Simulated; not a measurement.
Exchange energies: the exact (Fock) value of the Kohn-Sham orbitals and density-functional approximations, as 100 (|E| - |E exact|)/|E exact|, negative where the magnitude is too small. Species: Rn3+ [Hg] 6p3; Sr+ [Kr] 5s1; Fr+ [Rn]; Mo+ [Kr] 4d5. All-electron calculation, non-relativistic Kohn-Sham, exchange-only PBE, spin-polarised, spherical densities, point nucleus. Program: a radial shooting solver on a logarithmic mesh with Libxc functionals. Every spin shell is full or empty, so the densities are truly spherical. Functionals are evaluated on that one density, not self-consistently.

[
 {"functional": "exact (hartree)", "Rn3+": "-386.490", "Sr+": "-101.742", "Fr+": "-394.197", "Mo+": "-119.634"},
 {"functional": "LDA", "Rn3+": "-3.72", "Sr+": "-5.43", "Fr+": "-3.71", "Mo+": "-5.20"},
 {"functional": "PBE", "Rn3+": "-0.37", "Sr+": "-0.42", "Fr+": "-0.38", "Mo+": "-0.42"},
 {"functional": "PBEsol", "Rn3+": "-1.78", "Sr+": "-2.49", "Fr+": "-1.78", "Mo+": "-2.40"},
 {"functional": "revPBE", "Rn3+": "-0.29", "Sr+": "-0.25", "Fr+": "-0.30", "Mo+": "-0.25"},
 {"functional": "RPBE", "Rn3+": "-0.26", "Sr+": "-0.18", "Fr+": "-0.27", "Mo+": "-0.19"},
 {"functional": "EV93", "Rn3+": "-0.56", "Sr+": "-0.08", "Fr+": "-0.58", "Mo+": "-0.16"},
 {"functional": "revTPSS", "Rn3+": "-0.93", "Sr+": "-0.84", "Fr+": "-0.94", "Mo+": "-0.86"},
 {"functional": "SCAN", "Rn3+": "+0.02", "Sr+": "+0.24", "Fr+": "+0.01", "Mo+": "+0.22"},
 {"functional": "Tao-Mo", "Rn3+": "-0.86", "Sr+": "-0.70", "Fr+": "-0.87", "Mo+": "-0.74"}
]

Run times: 4 timed runs behind this needed 0.45 to 0.71 s of wall time each, on one thread (processor not recorded).
